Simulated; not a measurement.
Calculated with an electronic-structure code (gas phase, PBE0-D4/def2-TZVP geometries, no zero-point term in ΔE). CCSD(T)/CBS adds triple-zeta CCSD(T) − MP2 to the extrapolated MP2 energy (def2 sets, frozen cores). Functionals use def2-TZVPP. For As outer-core shells are correlated without core-valence functions, which leaves a few kJ/mol of doubt a bond. Scalar relativity is left out up to krypton. Each species was taken in one conformer, which may not be the lowest.

Reaction (redistribution): `OC[SiH2][SiH3]` + `CO[AsH2]` → `OC[SiH2][AsH2]` + `CO[SiH3]`

`OC[SiH2][SiH3]`:

Cartesian coordinates in Å:
```
O 1.436 -2.121 0.853
C 1.100 -0.748 0.713
Si -0.542 -0.482 -0.203
Si -1.004 1.791 -0.524
H 1.489 -2.512 -0.023
H 1.014 -0.348 1.727
H 1.905 -0.181 0.225
H -1.652 -1.132 0.545
H -0.433 -1.157 -1.531
H -2.281 1.966 -1.267
H 0.089 2.437 -1.301
H -1.120 2.487 0.787
```

`CO[AsH2]`:

Z-matrix (Å, degrees):
```
C
O 1 1.407
H 1 1.098 2 111.6
H 1 1.098 2 111.6 3 121.3
H 1 1.093 2 107.7 3 -119.4
As 2 1.784 1 118.1 3 -60.7
H 6 1.538 2 97.5 1 45.6
H 6 1.538 2 97.5 1 -45.6
```

`OC[SiH2][AsH2]`:

Z-matrix (Å, degrees):
```
C
Si 1 1.891
O 1 1.417 2 108.7
H 1 1.100 2 108.4 3 121.7
H 1 1.099 2 108.7 3 -122.1
As 2 2.361 1 113.9 3 58.6
H 2 1.487 1 109.8 3 -62.9
H 2 1.490 1 107.8 3 179.0
H 3 0.960 1 108.8 2 -179.6
H 6 1.524 2 91.7 1 50.4
H 6 1.521 2 91.3 1 -42.0
```

`CO[SiH3]`:

Cartesian coordinates in Å:
```
C 0.319 -0.258 -1.298
O 0.543 0.558 -0.173
Si -0.241 0.328 1.251
H 0.566 -1.306 -1.091
H 0.958 0.094 -2.109
H -0.725 -0.207 -1.631
H 0.260 1.366 2.180
H 0.035 -1.032 1.796
H -1.715 0.458 1.075
```

```json
{"level": "PBE0-D4", "ΔE (kJ/mol)": "-133.8"}
{"level": "ωB97X-V", "ΔE (kJ/mol)": "-135.9"}
{"level": "PBE0", "ΔE (kJ/mol)": "-133.0"}
{"level": "SCS-MP2/def2-QZVPP", "ΔE (kJ/mol)": "-149.9"}
```

(1) What does CCSD(T)/CBS give? (Estimate.)

Largest T1 diagnostic among the species: 0.012.

Results:

(1) The calculation gave: -145.7 kJ/mol. The listed levels differ from it by 11.9, 9.8, 12.7, -4.2 kJ/mol.

From PBE to PBE0 (25 % exact exchange), in def2-TZVPP and without D4, ΔE moves by −12.5 kJ/mol. In def2-TZVPP, CCSD(T) changes the Hartree–Fock value by +14.8 kJ/mol (the triples alone add +3.4 kJ/mol) and MP2 changes it by +3.6 kJ/mol.

CCSD(T)/CBS has its own doubt, a few kJ/mol and more with outer-core shells, so smaller differences from it don't rank the levels.

Wall times of runs on species here (8 to 12 atoms): PBE0-D4/def2-TZVPP single point (4 runs), 2.4 to 3.5 s each; wB97X-V/def2-TZVPP single point (4 runs), 6 to 9 s each; MP2/def2-QZVPP single point (4 runs), 16 to 25 s each; PBE0-D4/def2-TZVP relaxation (4 runs), 15 to 48 s each; PBE0-D4/def2-TZVP vibrational analysis (3 runs), 78 s to 2.7 min each; CCSD(T)/def2-TZVPP single point (4 runs), 40 s to 3.3 min each. They ran on 2 to 4 threads of Arm Neoverse V1 or Arm Neoverse V2 (where recorded). Some hosts were shared, so the times are rough. The program was a development build.
